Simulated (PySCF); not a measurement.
# Solvent effects on NMR parameters

Atom-mapped SMILES (the numbers label the heavy atoms): `[O:1]=[N+:2]([O-:3])[CH:4]1[CH2:5][CH2:6][CH2:7][CH2:8]1`; H(Xn) means a hydrogen on atom n. Ha(C5), Ha(C6), Ha(C7), Ha(C8) are cis to N2 on the ring; Hb(C5), Hb(C6), Hb(C7), Hb(C8) are trans to N2 on the ring.

GIAO PBE0/pcSseg-1 in PySCF on one PBE0-D3(BJ)/def2-SVP conformer, non-relativistic, equivalent nuclei averaged. Solvents enter as an IEF-PCM continuum (chloroform with ε = 4.7, water with ε = 78.4) around the gas-phase geometry. Shifts are referred to TMS computed in the same medium.

In chloroform, δ in ppm: C4 90.8, C5/C8 37.1, C6/C7 28.9, H(C4) 4.72, Ha(C5)/Ha(C8) 2.13, Hb(C5)/Hb(C8) 2.02, Ha(C6)/Ha(C7) 1.94, Hb(C6)/Hb(C7) 1.56. Dipole moment 4.48 D.

(1) How does each δ change in the more polar medium?

(2) Which nuclei move most (in ppm), and what does the model miss?

Answers

(1) 
```
        atoms                        environment  Δδ, water
           C4                 sp3 CH bonded to N       +1.2
        C5/C8                  sp3 CH2 in a ring       +0.5
        C6/C7                  sp3 CH2 in a ring       +0.3
        H(C4)  hydrogen on an sp3 CH bonded to N      +0.09
Ha(C5)/Ha(C8)   hydrogen on an sp3 CH2 in a ring      -0.02
Hb(C5)/Hb(C8)   hydrogen on an sp3 CH2 in a ring      +0.09
Ha(C6)/Ha(C7)   hydrogen on an sp3 CH2 in a ring      -0.06
Hb(C6)/Hb(C7)   hydrogen on an sp3 CH2 in a ring      +0.05
```

Changes are relative to chloroform. The dipole moment becomes 4.75 D in water.

(2) C4 (sp3 CH bonded to N, +1.2 ppm) in water. A continuum only polarises the solute; specific hydrogen bonds, the anisotropy of aromatic solvents and changes of geometry or conformer are outside it.

Timing: of two timed runs behind this (PBE0/pcSseg-1 NMR shielding; inputs of 17 atoms), the shorter needed 21 s of wall time and the longer 24 s, on one thread of AMD EPYC 7B13. The hosts were shared with other jobs.
